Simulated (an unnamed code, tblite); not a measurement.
Forces on Cu(PH3)(SeMe) (CH₆CuPSe) at its r2SCAN-D4/def2-SVP geometry. Total charge 0; singlet.

The xTB rows come from tblite.

GFN1-xTB (tblite), largest force 1.84 eV/Å:

```xyz
10
positions Å, forces eV/Å
Cu    0.365    0.245   -0.746   -0.253   -1.409   -0.230
P     0.775    2.351   -0.491    0.364    1.796    0.165
H    -0.270    3.263   -0.171    0.774   -0.413   -0.200
H     1.313    3.075   -1.591   -0.336   -0.290    0.802
H     1.701    2.806    0.490   -0.601   -0.091   -0.660
Se   -0.032   -1.937   -1.093   -0.002    0.393    0.244
C    -0.846   -2.373    0.658   -0.118   -0.107    0.231
H    -0.142   -2.189    1.481   -0.318   -0.083   -0.281
H    -1.096   -3.443    0.640    0.133    0.450   -0.063
H    -1.768   -1.799    0.822    0.356   -0.245   -0.009
```

GFN2-xTB (tblite), largest force 1.19 eV/Å:

```
Cu 0.011 -0.039 -0.044
P 0.228 1.157 0.125
H 0.643 -0.390 -0.180
H -0.290 -0.278 0.669
H -0.514 -0.128 -0.568
Se -0.189 -0.272 0.305
C -0.211 -0.337 0.319
H -0.114 0.022 -0.378
H 0.104 0.349 -0.051
H 0.332 -0.085 -0.196
```

PBE0-D4/def2-TZVP (unnamed code), largest force 0.73 eV/Å:

```
Cu 0.000 -0.078 -0.044
P 0.136 0.709 0.097
H 0.154 -0.195 -0.067
H -0.091 -0.146 0.166
H -0.152 -0.128 -0.170
Se -0.117 -0.150 0.199
C -0.110 -0.114 0.203
H -0.193 -0.045 -0.280
H 0.082 0.309 -0.021
H 0.290 -0.161 -0.084
```

Wall time with 10 atoms in the input: PBE0-D4/def2-TZVP single point in the unnamed code, 5.5 s on 4 threads, on Intel Xeon Platinum 8259CL. The hosts were shared with other jobs. The unnamed code was a development build.
